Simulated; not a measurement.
Computed with an electronic-structure code on PBE0-D4/def2-TZVP structures; ΔE is electronic, products minus reactants. CCSD(T)/CBS is the MP2 limit (def2-TZVPP, def2-QZVPP) plus CCSD(T) − MP2 in def2-TZVPP, frozen cores. DFT in def2-TZVPP. B3LYP here is the variant with VWN-RPA as its local correlation; programs differ in this. One conformer a species, not always the lowest.

`CC[SiH2]N` + `NC1=C[SiH]1[SiH3]` → `CC[SiH](N)[SiH3]` + `NC1=C[SiH2]1`  (redistribution)

```tsv
level	ΔE (kJ/mol)
B3LYP-D4	6.1
PBE	9.0
MP2/def2-TZVPP	8.3
CCSD(T)/def2-TZVPP	7.2
```

Q: What does CCSD(T)/CBS give? (An estimate is asked.)

A: The calculation gave: +7.0 kJ/mol. The listed levels differ from it by -0.9, 2.0, 1.3, 0.2 kJ/mol.

Largest T1 diagnostic among the species: 0.014.

The D4 term adds −3.5 kJ/mol with B3LYP and −2.0 kJ/mol with PBE0; it sums over pairs of atoms, weighted by their polarisabilities, and B3LYP, whose exchange is more repulsive, gets the larger term.

CCSD(T)/CBS has its own doubt, a few kJ/mol and more with outer-core shells, so smaller differences from it don't rank the levels.

Wall-clock times of runs on species here: PBE0-D4/def2-TZVP vibrational analysis (3 runs), 86 s to 2.2 min each. They ran on 2 to 4 threads of AMD EPYC 7R13 or Arm Neoverse V1, plus one NVIDIA H100 GPU for one of the runs. Shared hosts and GPUs; development build.
